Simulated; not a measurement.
Consider the ligand exchange at the Si–C bond: `B[SiH2][CH2][InH2]` + ethanol → `B[SiH2]OCC` + `[CH3][InH2]`.

Gas-phase electronic energies from the program, PBE0-D4/def2-TZVP geometries. CCSD(T)/CBS is the MP2 limit (def2-TZVPP, def2-QZVPP) plus CCSD(T) − MP2 in def2-TZVPP, frozen cores. DFT in def2-TZVPP. B3LYP here is the variant with VWN-RPA as its local correlation; programs differ in this. Elements past krypton have def2 core potentials. For In outer-core shells are correlated without core-valence functions, which leaves a few kJ/mol of doubt a bond. One conformer a species, not always the lowest.

`B[SiH2][CH2][InH2]`:

Z-matrix (Å, degrees):
```
Si
C 1 1.865
In 1 3.225 2 40.3
B 1 2.009 2 111.1 3 30.1
H 1 1.492 2 114.7 3 160.3
H 1 1.501 2 109.3 3 -79.7
H 2 1.092 1 111.2 3 121.4
H 2 1.092 1 111.1 3 -117.4
H 3 1.725 1 105.8 2 -120.2
H 3 1.727 1 122.7 2 93.3
H 4 1.211 1 119.2 2 -29.1
H 4 1.195 1 125.9 2 155.4
```

`CCO`:

```xyz
9

C    -0.392   -0.431    0.704
C    -0.094    0.464   -0.480
O     1.290    0.637   -0.704
H    -1.469   -0.500    0.877
H     0.080   -0.041    1.608
H    -0.018   -1.445    0.533
H    -0.488    1.468   -0.304
H    -0.590    0.077   -1.381
H     1.680   -0.229   -0.853
```

`B[SiH2]OCC`:

Z-matrix (Å, degrees):
```
Si
O 1 1.649
B 1 2.006 2 115.9
H 1 1.487 2 105.4 3 122.9
H 1 1.501 2 110.2 3 -120.5
C 2 1.413 1 122.1 3 60.4
H 3 1.197 1 124.4 2 -8.9
H 3 1.198 1 118.7 2 172.3
C 6 1.508 2 109.4 1 -174.0
H 6 1.099 2 109.7 1 64.9
H 6 1.099 2 110.1 1 -52.9
H 9 1.093 6 110.4 2 -179.5
H 9 1.092 6 110.5 2 60.4
H 9 1.092 6 110.4 2 -59.4
```

`[CH3][InH2]`:

```xyz
7

C     0.997   -0.102    0.123
In   -1.132    0.114   -0.118
H     1.240   -0.795    0.928
H     1.425   -0.489   -0.806
H     1.462    0.865    0.323
H    -2.221   -1.057    0.544
H    -1.770    1.463   -0.995
```

Problem. Is it downhill or uphill in electronic energy at CCSD(T)/CBS, and by how much? (Estimate.)

Solution. The calculation gave: Downhill: ΔE = -69.0 kJ/mol.

Problem. What do these levels give: PBE-D4, r2SCAN-D4, ωB97X-V, ωB97M-V, B3LYP, MP2/def2-QZVPP? (An estimate is asked.)

Solution. Computed: PBE-D4 -65.5, r2SCAN-D4 -74.0, ωB97X-V -78.0, ωB97M-V -75.7, B3LYP -87.8, MP2/def2-QZVPP -71.6 kJ/mol.

Largest T1 diagnostic among the species: 0.013.

The D4 term adds +5.1 kJ/mol with B3LYP and +2.5 kJ/mol with PBE0; it sums over pairs of atoms, weighted by their polarisabilities, and B3LYP, whose exchange is more repulsive, gets the larger term. In def2-TZVPP, CCSD(T) changes the Hartree–Fock value by +27.9 kJ/mol (the triples alone add +3.9 kJ/mol) and MP2 changes it by +27.7 kJ/mol.

Wall-clock times of runs on species here (7 to 14 atoms): PBE-D4/def2-TZVPP single point (4 runs), 2.1 to 3.4 s each; r2SCAN-D4/def2-TZVPP single point (4 runs), 3.2 to 6 s each; B97M-V/def2-TZVPP single point (3 runs), 5.5 to 12 s each; wB97M-V/def2-TZVPP single point (4 runs), 7 to 15 s each; PBE0-D4/def2-TZVP relaxation (4 runs), 14 to 59 s each; CCSD(T)/def2-TZVPP single point (4 runs), 30 s to 5.1 min each. They ran on 2 to 4 threads of AMD EPYC 7B13 (where recorded). Some hosts were shared with other jobs. The program was a development build.
